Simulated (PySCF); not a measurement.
**Two-component Hartree-Fock for Fm⁹⁹⁺ (fermium, charge +99)**

Start: 1s1; 1s1/2 filled at m_j = +1/2. Calculated with PySCF 2.14 in an even-tempered Gaussian basis (14 s from 450 bohr⁻², ratio 2.4; 12 p from 590 bohr⁻², ratio 2.4; 3 d from 1800 bohr⁻², ratio 2.6; 3 f from 2700 bohr⁻², ratio 2.6): generalised Hartree-Fock with the X2C-1e Hamiltonian and a Gaussian nucleus; one run each with spin-orbit coupling (SO) switched off, then screened by Boettger's factors.

```json
{"spinor shell": "1s1/2", "electrons": "1", "ε, spin-free (eV)": "-161166.5", "ε, screened SO (eV)": "-161166.5", "weight of nominal j (screened SO)": "1.000", "rms radius, screened SO (bohr)": "0.0132"}
```

```csv
quantity,spin-free,screened SO
E (hartree),-5922.75816,-5922.75816
M_J,1/2,1/2
⟨J²⟩,0.750,0.750
⟨L²⟩,0.000,0.000
⟨S²⟩,0.750,0.750
```

Breit and QED terms are absent; they matter most for the inner s and p1/2 levels.

Densities and radii are taken from the X2C orbitals without a picture-change correction, which distorts them close to the nucleus.

Without spin-orbit coupling the j labels of p, d and f shells carry no meaning; the spin-free column gives the mean over the occupied spinors of each nl shell.
